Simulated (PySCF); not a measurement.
Bonds (- single, = double, # triple, : aromatic): C1#C2 1.202 Å, C2-C3 1.403 Å, C3=C4 1.343 Å, C4-C5 1.400 Å, C5#C6 1.205 Å, C6-C7 1.450 Å, C7-F8 1.345 Å, C7-F9 1.345 Å, C7-F10 1.345 Å. C1 carries H11; C3 carries H12; C4 carries H13. Stereochemistry as in C#C/C=C/C#CC(F)(F)F.

[PySCF 2.14.0 with density-fitted response routines: coordinates at the GFN2-xTB level; σ from GIAO-PBE0/pcSseg-1; one averaged value for each set of equivalent atoms; a single conformation; non-relativistic; in vacuum]

δ = σ(ref) − σ, references computed at the same level: TMS for $^{13}$C.

**Question.** Do the $^{13}$C shifts follow the atomic charges (in e)? Tabulate both.

**Answer.** 
| atoms | hybridisation | δ (ppm) | σ para (ppm) | Hirshfeld | IAO | Mulliken | ESP-fitted |
| --- | --- | --- | --- | --- | --- | --- | --- |
| C3 | sp2 | 136.9 | -207 | -0.00 | -0.12 | -0.13 | -0.08 |
| C4 | sp2 | 127.2 | -202 | -0.02 | -0.15 | -0.15 | -0.14 |
| C7 | sp3 | 124.8 | -186 | +0.27 | +0.81 | +0.81 | +0.65 |
| C1 | sp | 101.9 | -172 | -0.08 | -0.20 | -0.33 | -0.40 |
| C5 | sp | 92.7 | -157 | -0.00 | +0.03 | +0.29 | +0.01 |
| C6 | sp | 92.2 | -161 | -0.08 | -0.11 | -0.36 | -0.21 |
| C2 | sp | 85.9 | -149 | -0.04 | -0.03 | +0.29 | +0.03 |

Correlation coefficients of δ with charge over these carbons: Hirshfeld +0.45, IAO +0.24, Mulliken +0.07, ESP-fitted +0.27; with the paramagnetic shielding -0.98. Among the 4 sp carbons alone: Hirshfeld -0.49, IAO -0.74, Mulliken -0.66, ESP-fitted -0.87. With so few points, grouped by hybridisation, these coefficients are fragile. Charge is one influence among several: hybridisation and low-lying excitations act through the paramagnetic term.

Shifts are as computed. Against solution values, carbons near 30 ppm lie about +3 ppm off and those near 130 ppm about +5 ppm. Of 1211 compounds with measured shifts, 218 miss one by over three times the rms of a fit or turn the order of signals round; such compounds aren't used in these exercises.

The PBE0/pcSseg-1 NMR shielding run behind this (13 atoms in its input) took 22 s on one thread of Intel Xeon 6975P-C, with a peak memory of 0.81 GiB. The host was shared, so the time is rough.
